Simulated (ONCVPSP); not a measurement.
## Pseudopotential generation for xenon (Xe): ONCV, PBEsol, scalar-relativistic.

ONCVPSP 4.0.1 input, shortened (lines: element, Z, core and valence counts, functional; n l f; lmax; l rc ep ncon nbas qcut; lloc lpopt rc5 dvloc0; l nproj debl; icmod fcfact rcfact), PBEsol, scalar-relativistic:

```
  Xe 54.00    7    4  -116133      upf
    1    0    2.00
    2    0    2.00
    2    1    6.00
    3    0    2.00
    3    1    6.00
    3    2   10.00
    4    0    2.00
    4    1    6.00
    4    2   10.00
    5    0    2.00
    5    1    6.00
    2
    0    1.45    0.00    4    8    4.20
    1    1.45    0.00    4    7   11.90
    2    1.45    0.00    3    8   12.60
    2    5    1.45    0.00
    0    2    3.60
    1    2    0.80
    2    0    1.50
    4    0.70    0.00
```

All-electron outer shells of the reference configuration (PBEsol, scalar-relativistic, ld1.x):

```csv
shell,level (eV),outermost node (bohr),outermost maximum (bohr)
3d,-653.54,–,0.23
4s,-197.17,0.36,0.66
4p,-141.07,0.36,0.69
4d,-59.31,0.34,0.75
5s,-19.78,0.85,1.63
5p,-8.24,0.92,1.91
```

Q: Is a potential produced?

A: No. ONCVPSP 4.0.1 stopped with "ERROR pspot: first pseudo wave function has node, program will stop": the optimised pseudo-wave of the first projector has a node, so the radial equation cannot be inverted for a potential. It happened in the s channel.

The ONCVPSP run behind this lasted 0.22 s of wall time on one thread (processor not recorded).
